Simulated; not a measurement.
Reactions of CH$_{9}$AlOSi$_{2}$ (`C[SiH2][AlH][O][SiH3]`).

Computed with an electronic-structure code on PBE0-D4/def2-TZVP structures; ΔE is electronic, products minus reactants. CCSD(T)/CBS is the MP2 limit (def2-TZVPP, def2-QZVPP) plus CCSD(T) − MP2 in def2-TZVPP, frozen cores. This one scheme is used for every species. Functionals use def2-TZVPP. For Br outer-core shells are correlated without core-valence functions, which leaves a few kJ/mol of doubt a bond. Scalar relativity is left out up to krypton. Each species was taken in one conformer, which may not be the lowest. Close contacts that the SMILES don't draw, and that count in the energies: Cl···Al 2.46 Å in `C[SiH2][AlH][CH2]Cl`.

```tsv
reaction	CCSD(T)/CBS(def2) (kcal/mol)
`C[SiH2][AlH][O][SiH3]` → `[SiH3]C[O][AlH][SiH3]`	?
`C[SiH2][AlH][O][SiH3]` + `FC(F)(F)Br` → `[SiH3][O][AlH][Br]` + `C[SiH2]C(F)(F)F`	?
`C[SiH2][AlH][O][SiH3]` → `[CH3][AlH][O][SiH2][SiH3]`	-0.1
`C[SiH2][AlH][O][SiH3]` + `N=C([SiH3])CCl` → `C[SiH2][AlH][CH2]Cl` + `N=C([SiH3])O[SiH3]`	33.7
`C[SiH2][AlH][O][SiH3]` → `C[SiH2][AlH][OH]` + `[SiH2]`	82.1
`C[SiH2][AlH][O][SiH3]` + `O=C(O)C(F)(F)F` → `COC(=O)C(F)(F)F` + `[SiH3][O][AlH][SiH3]`	17.4
`C[SiH2][AlH][O][SiH3]` + `C=CS` → `C=CS[SiH2]C` + `[AlH2][O][SiH3]`	?
`C[SiH2][AlH][O][SiH3]` + HCl → `C[SiH2]Cl` + `[AlH2][O][SiH3]`	-24.0
`C[SiH2][AlH][O][SiH3]` + `CF` → `F[CH2][AlH][O][SiH3]` + `C[SiH3]`	5.5
`C[SiH2][AlH][O][SiH3]` + H–F → `C[SiH2][AlH][F]` + `O[SiH3]`	-5.1
```

(1) Fill in the missing values. (Estimate.)

Largest T1 diagnostic: 0.014, for `N=C([SiH3])O[SiH3]`.

Results:

(1) Computed: `C[SiH2][AlH][O][SiH3]` → `[SiH3]C[O][AlH][SiH3]`: +52.7 kcal/mol; `C[SiH2][AlH][O][SiH3]` + `FC(F)(F)Br` → `[SiH3][O][AlH][Br]` + `C[SiH2]C(F)(F)F`: -53.8 kcal/mol; `C[SiH2][AlH][O][SiH3]` + `C=CS` → `C=CS[SiH2]C` + `[AlH2][O][SiH3]`: -14.3 kcal/mol.

Wall times of runs on species here (2 to 14 atoms): PBE0-D4/def2-TZVPP single point (25 runs), 0.15 to 6 s each on 2 to 4 threads, plus one NVIDIA H100 GPU for one of the runs; CCSD(T)/def2-TZVPP single point (25 runs), 0.25 s to 18 min each on 2 to 4 threads, plus one NVIDIA H100 GPU for one of the runs. They ran on various AMD EPYC, Arm Neoverse and Intel Xeon processors (where recorded). Some hosts and some GPUs were shared with other jobs. The program was a development build.
